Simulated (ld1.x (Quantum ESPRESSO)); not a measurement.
xenon (Xe): ultrasoft pseudisation with LDA (PZ), fully relativistic reference atom.

| Item | Value |
| --- | --- |
| Element | Xe (Z = 54) |
| Generator | ld1.x (Quantum ESPRESSO) 7.5 |
| Type | ultrasoft |
| Functional | LDA (PZ) |
| Relativity | fully relativistic |
| Frozen core | [Kr] |
| Valence charge | 18 |
| Reference configuration | 4d10 5s2 5p6 |
| Partial waves | 5s (bound): rcut 1.50, rcutus 1.60 bohr; 5s channel at 0.5 Ry: rcut 1.50, rcutus 1.60 bohr; 5p (bound): rcut 1.05, rcutus 1.45 bohr; 5p channel at -0.15 Ry: rcut 1.05, rcutus 1.45 bohr; 4d (bound): rcut 1.10, rcutus 1.35 bohr; 4d channel at -2.9 Ry: rcut 1.10, rcutus 1.35 bohr |
| Local potential | all-electron potential smoothed inside 1.15 bohr (lloc = -1) |
| Core correction | a·sin(br)/r model core, default radius (core density twice the valence density) |
| Augmentation charge | PSQ, radius 1.10 bohr |

Open shells are filled in proportion to 2j + 1 (rel_dist='average').

**Question.** Does the generator finish with these settings?

**Answer.** No. ld1.x (Quantum ESPRESSO) 7.5 stopped with "chargeps: negative rho": the pseudo-density turned negative during the self-consistent test, most likely because a state had been found with a wrong node count and its wave set to zero before. Before that it printed "Warning: n=2, l=1 expected 0 nodes, found 1".

Timing: the run behind this lasted 2.2 s of wall time on one thread (processor not recorded).
